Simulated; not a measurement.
All-electron atom: S4+ in [Ne] 3s2.

All-electron calculation, Dirac Kohn-Sham, PBEsol, spin-unpolarised, spherical densities, point nucleus. Program: a radial shooting solver on a logarithmic mesh with Libxc functionals.

Energy parts (hartree):
total: -394.19034
kinetic: 395.98737
electron-nucleus: -914.78291
Hartree: 147.87297
exchange-correlation: -23.26777

Orbitals (lengths in bohr, moments of r in powers of bohr; r(90%) holds 90 % of the orbital's charge):
orbital  occ.  eigenvalue (hartree)    <r^2>      <r>  r(90%)  small-component weight
1s1/2       2             -90.53375  0.01266  0.09697   0.173                3.23e-03
2s1/2       2              -9.94407   0.2711   0.4775   0.748                4.95e-04
2p1/2       2              -7.96650   0.2397   0.4382   0.729                4.75e-04
2p3/2       4              -7.91962   0.2420   0.4405   0.733                4.72e-04
3s1/2       2              -2.41993    2.451    1.467    2.16                1.02e-04

The highest occupied level is 3s1/2 at -65.850 eV. For comparison, the ionisation energy in NIST's Atomic Spectra Database is 72.595 eV (measured). In exact Kohn-Sham theory the highest level is minus the ionisation energy, but local and semilocal functionals leave it too shallow, through self-interaction and a potential that decays too fast; potentials with the right tail come closer. The density falls to 0.001 e/bohr^3 at r = 2.80 bohr. Summed over all electrons, <r^2> = 6.916 bohr^2, which gives a Langevin (diamagnetic) susceptibility term of -5.48 x 10^-6 cm^3/mol.

Timing: the run behind this took 0.06 s (wall time) on one thread (processor not recorded).
